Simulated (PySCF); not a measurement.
Screening by computed properties: pick the candidate that meets the target.

Species are written as SMILES; each is one conformer at its optimised geometry, gas phase, non-relativistic unless stated; the electronic structure was computed with PySCF and density fitting.

The conformers computed, where there is a choice (atom-mapped SMILES and torsion angles):
- `[CH2:1]=[CH:2]/[C:3]([CH3:4])=[C:5](\[O:6][CH3:7])[C:8](=[O:9])[Cl:10]`: C1–C2–C3–C4 -4°, C3–C5–O6–C7 -116°, C3–C5–C8–O9 24°
- `[CH2:1]=[N:2]/[C:3](=[CH:4]/[C:5]([F:6])([F:7])[F:8])[O:9][CH3:10]`: C1–N2–C3–C4 47°, C3–C4–C5–F6 -58°, N2–C3–O9–C10 4°
- `[CH3:1][C@@H:2]([C:3]([NH2:4])=[O:5])[CH:6]1[C@@H:7]([F:8])[C@@H:9]1[F:10]`: C1–C2–C3–N4 -124°, C1–C2–C6–C7 -159°, H–N4–C3–C2 -16°, H–N4–C3–C2 -175°
- `[CH3:1][CH2:2][O:3][Si:4]([CH3:5])([CH3:6])[O:7][CH2:8][CH3:9]`: C1–C2–O3–Si4 173°, C2–O3–Si4–C5 61°, O3–Si4–O7–C8 52°, Si4–O7–C8–C9 -167°

Task: Wanted: HOMO–LUMO gap above 7 eV (PBE0/pcSseg-1) and dipole moment above 3.7 D (PBE0/pcSseg-1), at GFN2-xTB geometries. Which candidate meets both?
A. `CCO[Si](C)(C)OCC`
B. `C[C@@H](C(N)=O)C1[C@@H](F)[C@@H]1F`
C. `C=C/C(C)=C(\OC)C(=O)Cl`
D. `C=N/C(=C/C(F)(F)F)OC`
E. `CC1=CN(C)C(F)=P1`

Result: B. Computed values:
| species | HOMO–LUMO gap | dipole moment |
| --- | --- | --- |
| C=C/C(C)=C(\OC)C(=O)Cl | 4.67 eV | 3.54 D |
| C=N/C(=C/C(F)(F)F)OC | 5.05 eV | 5.16 D |
| CC1=CN(C)C(F)=P1 | 6.18 eV | 3.83 D |
| C[C@@H](C(N)=O)C1[C@@H](F)[C@@H]1F | 8.13 eV | 4.15 D |
| CCO[Si](C)(C)OCC | 8.75 eV | 1.36 D |

Run times: 5 timed runs behind this (PBE0/pcSseg-1 NMR shielding; inputs of 15 to 25 atoms) took 25 s to 2.3 min of wall time each (median 72 s), on one thread of Arm Neoverse V1 or Intel Xeon Platinum 8488C (where recorded). Some hosts were shared, so the times are rough.
